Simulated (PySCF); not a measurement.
Several orderings of computed values.

All species are isolated and taken at one optimised geometry, non-relativistic unless stated; the electronic structure was computed with PySCF and density fitting.

The conformers computed, where there is a choice (atom-mapped SMILES and torsion angles):
- `[CH2:1]=[C:2]([Cl:3])/[C:4]([CH3:5])=[CH:6]/[CH3:7]`: C1–C2–C4–C5 -14°
- `[CH3:1][SiH2:2][SiH2:3][NH2:4]`: C1–Si2–Si3–N4 -167°, H–N4–Si3–Si2 49°, H–N4–Si3–Si2 -173°
- `[CH3:1][NH:2][SiH2:3][SiH3:4]`: C1–N2–Si3–Si4 -54°
- `[CH3:1][O:2][CH2:3][C:4](=[S:5])[O:6][CH:7][F:8]`: C1–O2–C3–C4 -179°, O2–C3–C4–S5 139°, C3–C4–O6–C7 177°, C4–O6–C7–F8 179°
- `[CH3:1][SiH2:2]/[CH:3]=[CH:4]/[SiH3:5]`: C1–Si2–C3–C4 -114°
- `[CH2:1]=[CH:2]/[C:3](=[CH:4]\[CH3:5])[CH2:6][Cl:7]`: C1–C2–C3–C4 -174°, C2–C3–C6–Cl7 -76°

The conformers of `Cl[C@@]12CCC[C@@H]1C2` aren't listed.

Question: Rank by HOMO energy, lowest first (PBE0/def2-SVPD at GFN2-xTB geometries).
A. `C=C(Cl)/C(C)=C/C`
B. `C[SiH2][SiH2]N`
C. `Cl[C@@]12CCC[C@@H]1C2`
D. `CC1=NC=NO1`

Answer: D (-8.36 eV), C (-7.48 eV), B (-7.26 eV), A (-6.69 eV).

Question: Give the two extremes of that set in hartree.

Answer: `Cc1ncno1`: -0.307 Eh; `C=C(Cl)/C(C)=C/C`: -0.246 Eh.

Question: Rank by lowest triplet excitation (Tamm–Dancoff), lowest first (TDA PBE0/def2-SVPD at GFN2-xTB geometries).
A. `CN[SiH2][SiH3]`
B. `Cc1ncno1`
C. `Cl[C@@]12CCC[C@@H]1C2`
D. `C(=C/C)(/C)C(=C)Cl`

Answer: D (3.11 eV), B (4.58 eV), A (4.91 eV), C (6.11 eV).

Question: Give the two extremes of that set in kJ/mol.

Answer: `C=C(Cl)/C(C)=C/C`: 300 kJ/mol; `Cl[C@@]12CCC[C@@H]1C2`: 589 kJ/mol.

Question: Rank by HOMO–LUMO gap, highest first (PBE0/def2-SVPD at GFN2-xTB geometries).
A. `C=C(Cl)/C(C)=C/C`
B. `Cc1ncno1`
C. `Cl[C@@]12CCC[C@@H]1C2`
D. `CN[SiH2][SiH3]`
E. `C[SiH2][SiH2]N`

Answer: C (8.07 eV), B (7.62 eV), E (6.95 eV), D (6.54 eV), A (5.70 eV).

Question: By how much do the two ends of that ranking differ?

Answer: By 2.37 eV, between `Cl[C@@]12CCC[C@@H]1C2` and `C=C(Cl)/C(C)=C/C`.

Question: Rank by lowest singlet excitation, highest first (TDDFT PBE0/def2-SVPD at GFN2-xTB geometries).
A. `Cl[C@@]12CCC[C@@H]1C2`
B. `C=C(Cl)/C(C)=C/C`
C. `N[SiH2][SiH2]C`
D. `CN[SiH2][SiH3]`
E. `Cc1ncno1`

Answer: A (6.66 eV), E (6.01 eV), C (5.60 eV), B (5.40 eV), D (5.19 eV).

Question: By how much do the two ends of that ranking differ?

Answer: By 1.47 eV, between `Cl[C@@]12CCC[C@@H]1C2` and `CN[SiH2][SiH3]`.

Question: Rank by smallest rotational constant, highest first (GFN2-xTB).
A. `C(/[SiH2]C)=C\[SiH3]`
B. `c1nc(on1)C`
C. `C=C(Cl)/C(C)=C/C`
D. `COCC(=S)O[CH]F` [radical]
E. `C[SiH2][SiH2]N`

Answer: B (2.776 GHz), E (1.778 GHz), C (1.064 GHz), A (0.955 GHz), D (0.724 GHz).

Question: Rank by dipole moment, lowest first (PBE0/def2-SVPD at GFN2-xTB geometries).
A. `CC1=NC=NO1`
B. `C=C/C(=C\C)CCl`
C. `N[SiH2][SiH2]C`
D. `[SiH3][SiH2]NC`

Answer: C (0.90 D), D (1.25 D), A (2.03 D), B (2.41 D).

Question: By how much do the two ends of that ranking differ?

Answer: By 1.51 D, between `C=C/C(=C\C)CCl` and `C[SiH2][SiH2]N`.

Cost: 8 timed runs behind this (inputs of 10 to 16 atoms) took 11 to 68 s of wall time each (median 19 s), on one thread of various Arm Neoverse and Intel Xeon processors (where recorded). Some hosts were shared with other jobs, which can slow a run.
